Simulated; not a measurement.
Po12+, configuration [Xe] 4f14 5d4. Method: scalar-relativistic Kohn-Sham, SCAN, spin-polarised, spherical densities, finite nucleus; open shells are filled with parallel spins first (spin-orbit coupling, left out, can overturn this in heavy ions); meta-GGA in the generalised Kohn-Sham scheme; Fermi nuclear charge, rms radius 5.5628 fm; computed with a radial shooting solver on a logarithmic mesh with Libxc functionals.

X-ray form factor f0, the Fourier transform of the density (f0(0) = 72):

| sin(theta)/lambda (1/angstrom) | f0 (electrons) |
|---|---|
| 0.05 | 71.670 |
| 0.1 | 70.702 |
| 0.15 | 69.154 |
| 0.2 | 67.116 |
| 0.25 | 64.697 |
| 0.3 | 62.015 |
| 0.4 | 56.307 |
| 0.5 | 50.720 |
| 0.6 | 45.666 |
| 0.8 | 37.469 |
| 1 | 31.233 |
| 1.25 | 25.200 |
| 1.5 | 20.753 |
| 2 | 15.632 |

The calculation behind this took 0.31 s (wall time) on one thread (processor not recorded).
